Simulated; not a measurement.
Values are calculated unless marked as measured or tabulated.
All-electron atom: Yb III in [Kr] 4d10 4f14 5s1.5 5p6 6p0.5 (fractional occupations, a model configuration). Level of theory: scalar-relativistic Kohn-Sham, RPBE, spin-unpolarised, spherical densities, finite nucleus; Fermi nuclear charge, rms radius 5.3108 fm (a radial shooting solver on a logarithmic mesh with Libxc functionals).

Radial electron density D(r) = 4 pi r^2 rho(r):

```
   r/bohr * D(r) (the largest magnitude, 126, reaches the edge; | marks zero)
 0.001555 |    *
 0.002125 |       *
 0.002903 |            *
 0.003966 |                 *
 0.005375 |                         *
 0.007342 |                                *
  0.01003 |                                      *
   0.0137 |                                        *
  0.01872 |                                      *
  0.02537 |                                    *
  0.03466 |                                       *
  0.04736 |                                                  *
  0.06469 |                                                      *
  0.08838 |                                             *
   0.1207 |                                          *
   0.1636 |                                                 *
   0.2236 |                                       *
   0.3054 |                       *
   0.4172 |                           *
     0.57 |                       *
   0.7787 |           *
    1.055 |      *
    1.442 |   *
     1.97 |*
    2.691 *
    3.676 *
    5.022 *
    6.807 *
    9.299 *
```

D(r) has 4 maxima, at r = 0.0134, 0.0607, 0.169, 0.459 bohr, and minima at 0.0258, 0.110, 0.323 bohr, inside which lie 1.92, 11.07, 29.72 electrons.

Time and hardware: the calculation behind this needed 0.18 s of wall time on one thread (processor not recorded).
